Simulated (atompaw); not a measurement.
**u(r) = r·R(r): atom against pseudo-atom (mendelevium (Md))**

Columns: radius, all-electron u(r) and pseudo u(r) of the 6s shell (level -66.49 eV) of mendelevium in the configuration [Xe] 4f14 5d10 5f12 6s2 6p6 6d1 7s2 7p0; PBE, scalar-relativistic, PAW (atompaw) scheme, atompaw 4.2.0.5.

| r (bohr) | all-electron | pseudo |
| --- | --- | --- |
| 0.113 | -0.2365 | 0.1706 |
| 0.227 | 0.4183 | 0.3418 |
| 0.340 | -0.2377 | 0.5089 |
| 0.454 | -0.6164 | 0.6712 |
| 0.567 | -0.3602 | 0.8201 |
| 0.681 | 0.1533 | 0.9508 |
| 0.794 | 0.6159 | 1.0521 |
| 0.908 | 0.9245 | 1.1177 |
| 1.021 | 1.0728 | 1.1400 |
| 1.135 | 1.1014 | 1.1174 |
| 1.248 | 1.0519 | 1.0538 |
| 1.362 | 0.9575 | 0.9575 |
| 1.475 | 0.8445 | 0.8445 |
| 1.588 | 0.7276 | 0.7276 |
| 1.702 | 0.6149 | 0.6149 |
| 1.815 | 0.5135 | 0.5135 |
| 1.929 | 0.4236 | 0.4236 |
| 2.042 | 0.3471 | 0.3471 |
| 2.156 | 0.2820 | 0.2820 |
| 2.269 | 0.2283 | 0.2283 |
| 2.383 | 0.1837 | 0.1837 |
| 2.496 | 0.1475 | 0.1475 |
| 2.610 | 0.1178 | 0.1178 |
| 2.723 | 0.0941 | 0.0941 |
| 2.837 | 0.0748 | 0.0748 |
| 2.950 | 0.0595 | 0.0595 |

**Question.** How many radial nodes do the two functions have?

**Answer.** The all-electron 6s function has n − l − 1 = 5 (the table is too coarse to show those close to the nucleus); the pseudo-wave has 0, since the states of the same l below it are removed with the core.

**Question.** At about which radius was the pseudo-wave matched?

**Answer.** 1.45 bohr, where the columns begin to agree (steps of 0.11 bohr).

**Question.** Is the pseudo-wave norm-conserving?

**Answer.** No, it belongs to a PAW set: the norm inside the radius is not constrained, and the difference is carried by the augmentation charge.

Run time: the atompaw run behind this took 8 s (wall time) on one thread (processor not recorded).
